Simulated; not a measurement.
Total energies of Cu(THT)(NH2) (C4H10CuNS) from the program at LC-ωPBE/def2-TZVP, gas phase (1 Eh = 27.2114 eV = 2625.5 kJ/mol). The reference geometry is relaxed at PBE0-D4/def2-SVP.

Cartesian coordinates in Å:
```
Cu -1.844 -1.113 0.133
S 0.317 -1.461 -0.161
C 1.029 -0.402 1.178
C 1.631 0.822 0.492
C 0.820 1.091 -0.770
C 0.703 -0.244 -1.483
H 1.772 -0.994 1.732
H 0.209 -0.141 1.861
H 1.638 1.684 1.176
H 2.678 0.615 0.217
H -0.188 1.454 -0.509
H 1.295 1.848 -1.415
H -0.100 -0.287 -2.230
H 1.651 -0.542 -1.957
N -3.623 -0.722 0.245
H -3.819 -0.057 0.997
H -4.170 -1.549 0.495
```

```tsv
state	geometry	energy (Eh)
charge 0 singlet	reference	-2251.58280
charge 1 doublet	reference	-2251.31961
free Cu atom (doublet)	–	-1640.27143
free S atom (triplet)	–	-397.99900
free C atom (triplet)	–	-37.82224
free H atom (doublet)	–	-0.50601
free N atom (quartet)	–	-54.56726
```

LC-ωPBE has ω = 0.4 bohr⁻¹.

Work out the vertical ionisation energy to the doublet.

E(charge 1 doublet) − E(charge 0 singlet) = -2251.31961 − (-2251.58280) = 0.26319 Eh = 7.16 eV. For comparison, −ε of the highest occupied level is 7.76 eV at this level, 0.60 eV more.

What is the binding energy per atom against free atoms?

Atoms: 1 × (-1640.27143) + 1 × (-397.99900) + 4 × (-37.82224) + 10 × (-0.50601) + 1 × (-54.56726) = -2249.18675 Eh. Binding: -2249.18675 − (-2251.58280) = 2.39605 Eh = 65.20 eV, or 3.84 eV for each of 17 atoms (no zero-point energy, no counterpoise term).

Cost: of two timed runs behind this (LC-wPBE/def2-TZVP single point; inputs of 17 atoms), the shorter needed 7 s of wall time and the longer 21 s, on 4 threads of Arm Neoverse V1. Launch command: `dft run in.yaml --threads 4 --pin off --events-out ev --progress --plain --max-ram 4787MiB`. The hosts were shared, so the times are rough. The program was a development build.
